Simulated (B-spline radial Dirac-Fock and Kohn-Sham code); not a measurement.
Core and valence levels of Mt⁶⁵⁺

System: the Mt⁶⁵⁺ ion, configuration [Kr] 4d8 (predicted ground configuration); nuclear rms radius 6.0196 fm (A = 277).

These are calculated numbers from a B-spline atomic structure program; the model is Dirac-Fock (average of configuration) total-energy differences with a finite nucleus, the Breit interaction including its frequency dependence, and self-energy and vacuum-polarisation corrections. The model has no electron correlation. Energies are counted from the vacuum level. Subshells whose hole state is unreliable or did not converge are left out.

All terms are in eV, carry their sign (relaxation lowers the binding energy) and add up to the binding energy; ⟨r⟩ is the mean radius of the orbital in the initial state.

| subshell | −ε (Koopmans) | relaxation | Gaunt | retardation | self-energy | vacuum polarisation | binding energy | ⟨r⟩ (bohr) |
| --- | --- | --- | --- | --- | --- | --- | --- | --- |
| K | 182643.9 | -85.08 | -986.45 | 95.87 | -714.65 | 237.38 | 181191.0 | 0.010 |
| L1 | 39893.9 | -35.20 | -136.87 | 11.85 | -133.94 | 44.60 | 39644.4 | 0.042 |
| L2 | 38847.4 | -42.59 | -223.81 | 17.11 | -26.74 | 10.06 | 38581.5 | 0.033 |
| L3 | 29539.4 | -32.03 | -126.33 | 33.09 | -12.20 | -1.14 | 29400.8 | 0.046 |
| M1 | 13417.6 | -10.31 | -31.68 | 3.08 | -31.72 | 10.95 | 13357.9 | 0.111 |
| M2 | 12934.9 | -11.87 | -49.17 | 3.01 | -7.28 | 2.78 | 12872.4 | 0.103 |
| M3 | 10632.4 | -8.54 | -27.84 | 7.51 | -3.77 | -0.36 | 10599.4 | 0.125 |
| N1 | 6116.5 | -1.82 | -10.55 | 1.17 | -10.28 | 3.57 | 6098.6 | 0.227 |
| N2 | 5886.8 | -2.05 | -15.77 | 1.09 | -2.32 | 0.93 | 5868.7 | 0.222 |
| N3 | 5126.5 | -1.44 | -8.87 | 2.62 | -1.27 | -0.12 | 5117.4 | 0.255 |
| N4,5 | 4707.2 | -1.58 | -5.50 | 0.91 | 0.25 | -0.12 | ? | 0.251 |

Problem. Which binding energy belongs in the row of N4,5?

Solution. 4701.2 eV, the sum of the terms in that row (to rounding).

For the deepest level, K (1s), the Breit terms make up -0.492 % of the binding energy, QED -0.263 % and orbital relaxation -0.047 %.

Spin-orbit splittings: 2p 9180.7 eV, 3p 2273.0 eV, 4p 751.3 eV.

Going to the tabulated ground configuration of the next ion removes an electron from N4,5 (4d), computed at 4701.2 eV. NIST lists 4640 ± 30 eV as the ionisation energy of this species (theoretical), -61.20 eV from the computed value. Where a p, d or f shell is open in either ion the computed value averages over both j values and all terms, while the table refers to the lowest levels; that difference holds spin-orbit splitting (largest in heavy or highly charged ions), term energies where several electrons share open shells, and correlation, and it can reach 10 % or more.
